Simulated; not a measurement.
The numbers below are computed, except where a source is named.
At34+, 51 electrons, occupied as [Kr] 4d10 4f5.

Code: a radial shooting solver on a logarithmic mesh with Libxc functionals. Model: Dirac Kohn-Sham, PBE, spin-unpolarised, spherical densities, point nucleus; open shells fill j = l - 1/2 first.

Energy parts (eV):
part                       energy
total                  -607132.58
kinetic                 719986.14
electron-nucleus      -1480356.05
Hartree                 163165.34
exchange-correlation     -9928.01

Orbitals (lengths in bohr, moments of r in powers of bohr; <r^-3> diverges for s and p1/2):
| orbital | occ. | eigenvalue (eV) | <r^4> | <r^-3> | <r> | small-component weight |
|---|---|---|---|---|---|---|
| 1s1/2 | 2 | -97019.84 | 2.949e-07 | - | 0.01528 | 1.06e-01 |
| 2s1/2 | 2 | -18601.91 | 0.00004160 | - | 0.06355 | 2.47e-02 |
| 2p1/2 | 2 | -17933.52 | 0.00002433 | - | 0.05196 | 2.48e-02 |
| 2p3/2 | 4 | -15332.60 | 0.00004101 | 26570 | 0.06126 | 2.15e-02 |
| 3s1/2 | 2 | -5478.823 | 0.001469 | - | 0.1647 | 8.41e-03 |
| 3p1/2 | 2 | -5178.761 | 0.001263 | - | 0.1554 | 8.35e-03 |
| 3p3/2 | 4 | -4587.817 | 0.001838 | 6431 | 0.1720 | 7.42e-03 |
| 3d3/2 | 4 | -4103.365 | 0.001186 | 1131 | 0.1490 | 7.29e-03 |
| 3d5/2 | 6 | -3979.091 | 0.001323 | 908.9 | 0.1540 | 7.05e-03 |
| 4s1/2 | 2 | -2149.752 | 0.02644 | - | 0.3485 | 3.23e-03 |
| 4p1/2 | 2 | -2017.494 | 0.02668 | - | 0.3463 | 3.15e-03 |
| 4p3/2 | 4 | -1851.119 | 0.03618 | 1849 | 0.3750 | 2.83e-03 |
| 4d3/2 | 4 | -1638.686 | 0.03584 | 311.7 | 0.3678 | 2.66e-03 |
| 4d5/2 | 6 | -1605.488 | 0.03889 | 246.7 | 0.3760 | 2.58e-03 |
| 4f5/2 | 5 | -1338.557 | 0.03288 | 62.73 | 0.3524 | 2.30e-03 |
| 4f7/2 | 0 | -1329.408 | 0.03403 | 59.67 | 0.3560 | 2.27e-03 |

The highest occupied level is 4f5/2 at -1338.6 eV. The density falls to 0.001 e/bohr^3 at r = 1.09 bohr. For comparison, the ionisation energy in NIST's Atomic Spectra Database is 1380 eV (theoretical). In exact Kohn-Sham theory the highest level is minus the ionisation energy, but local and semilocal functionals leave it too shallow, through self-interaction and a potential that decays too fast; potentials with the right tail come closer.

Beside tabulated values, note that spin-unpolarised runs miss the spin-polarisation part of the exchange energy of open shells.

The run behind this took 0.12 s of wall time on one thread (processor not recorded).
